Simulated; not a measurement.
All-electron atom: Th4+ in [Rn].

Calculated with a radial shooting solver on a logarithmic mesh with Libxc functionals: Dirac Kohn-Sham, PBEsol, spin-unpolarised, spherical densities, point nucleus.

Energy parts (eV):
| part | energy |
|---|---|
| total | -721850.36 |
| kinetic | 875532.55 |
| electron-nucleus | -1852345.05 |
| Hartree | 267258.88 |
| exchange-correlation | -12296.74 |

Orbitals (lengths in bohr, moments of r in powers of bohr; r(90%) holds 90 % of the orbital's charge):
orbital  occ.  eigenvalue (eV)  r(90%)      <r^2>
1s1/2       2        -109814.9  0.0260  0.0002781
2s1/2       2        -20367.94  0.0923   0.004115
2p1/2       2        -19624.24  0.0801   0.002850
2p3/2       4        -16191.14  0.0933   0.004018
3s1/2       2        -5128.377   0.224    0.02662
3p1/2       2        -4791.428   0.216    0.02398
3p3/2       4        -4005.130   0.241    0.03014
3d3/2       4        -3468.582   0.216    0.02268
3d5/2       6        -3307.283   0.223    0.02433
4s1/2       2        -1313.673   0.475     0.1242
4p1/2       2        -1163.156   0.479     0.1243
4p3/2       4        -960.3953   0.530     0.1526
4d3/2       4        -719.7780   0.541     0.1531
4d5/2       6        -682.2938   0.556     0.1622
4f5/2       6        -366.5876   0.572     0.1589
4f7/2       8        -357.0300   0.580     0.1635
5s1/2       2        -315.1489   0.986     0.5442
5p1/2       2        -257.8539    1.04     0.5958
5p3/2       4        -211.2456    1.15     0.7318
5d3/2       4        -127.5748    1.33     0.9458
5d5/2       6        -120.7107    1.37      1.005
6s1/2       2         -78.1692    2.14      2.566
6p1/2       2         -61.2646    2.38      3.134
6p3/2       4         -52.8005    2.64      3.866

The highest occupied level is 6p3/2 at -52.801 eV. Summed over all electrons, <r^2> = 47.33 bohr^2, which gives a Langevin (diamagnetic) susceptibility term of -37.5 x 10^-6 cm^3/mol. The density falls to 0.001 e/bohr^3 at r = 3.50 bohr. For comparison, the ionisation energy in NIST's Atomic Spectra Database is 58 eV (theoretical). In exact Kohn-Sham theory the highest level is minus the ionisation energy, but local and semilocal functionals leave it too shallow, through self-interaction and a potential that decays too fast; potentials with the right tail come closer.

Timing: the run behind this needed 0.19 s (wall time) on one thread (processor not recorded).
